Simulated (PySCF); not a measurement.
**Substituent effects on chemical shifts**

Parent skeleton `[CH:1]1=[CH:2][O:3][GaH2-:4][O+:5]=[CH:6]1`; one hydrogen on atom 4 is replaced by X. Hydrogens on one atom are averaged.

How the numbers were obtained: structure optimised with PBE0-D3(BJ)/def2-SVP, PBE0/pcSseg-1 with gauge-including orbitals, in PySCF 2.14 (non-relativistic, a single conformation, in vacuum).

Referencing at the same level of theory: ¹³C, ¹H vs TMS; H2O for ¹⁷O; ⁷¹Ga vs GaH4-.

Parent (X = H): C1 106.2, C2 189.5, O3 320.0, Ga4 191.0, O5 320.0, C6 189.5, H(C1) 5.28, H(C2) 8.09, H(Ga4) 4.81 ppm. Effects are Δδ = δ(X) − δ(H), positive for deshielding.

Known members:
```csv
X,C1,C2,O3,Ga4,O5,C6,H(C1),H(C2),H(Ga4)
CH2F,+0.4,+0.6,-3.9,+17.1,-4.9,+0.5,-0.01,+0.03,+0.00
CH2Cl,+0.4,+0.4,+2.0,-10.2,+3.0,-0.2,+0.06,+0.05,-0.14
CH=NH,+0.6,+0.4,-3.4,-63.4,-3.4,+0.4,-0.01,-0.01,-0.07
N(SiH3)2,+1.7,+1.3,+7.0,-33.7,+7.0,+1.3,+0.20,+0.12,-0.13
```

Four more derivatives gave (Δδ, ppm):
| compound | C1 | C2 | O3 | Ga4 | O5 | C6 | H(C1) | H(C2) | H(Ga4) |
| --- | --- | --- | --- | --- | --- | --- | --- | --- | --- |
| 1 | +0.5 | +0.3 | +13.2 | -37.7 | +13.2 | +0.3 | +0.07 | +0.15 | -0.35 |
| 2 | +0.5 | +0.3 | -4.7 | +17.8 | -3.8 | +0.3 | -0.09 | -0.02 | -0.04 |
| 3 | +0.9 | +0.2 | +11.2 | -66.5 | +4.8 | +0.3 | +0.13 | +0.10 | +0.12 |
| 4 | +0.1 | +0.3 | +15.1 | +24.3 | -4.7 | +0.0 | -0.12 | +0.07 | +0.03 |

Their substituents are CH2OCH3, NMe2, OiPr, cPr. Which is which?

Results:

1: X = NMe2 (C[N](C)[Ga@H-]1[O]C=CC=[O+]1); 2: X = CH2OCH3 (CO[CH2][Ga@@H-]1[O]C=CC=[O+]1); 3: X = OiPr (CC(C)[O][Ga@H-]1[O]C=CC=[O+]1); 4: X = cPr (C1=C[O][Ga@@H-]([CH]2CC2)[O+]=C1).

Unscaled 17O shifts of doubly bonded oxygen tend to come out too high, by tens of ppm or more. Experimental scales use liquid or dissolved standards, which lie at an offset from isolated H2O (liquid H2O: subtract about 36 ppm).

Timing: 9 timed runs behind this (PBE0/pcSseg-1 NMR shielding; inputs of 11 to 21 atoms) took 22 s to 2.7 min of wall time each (median 88 s), on one thread of various Arm Neoverse and Intel Xeon processors (where recorded). Some hosts were shared with other jobs.
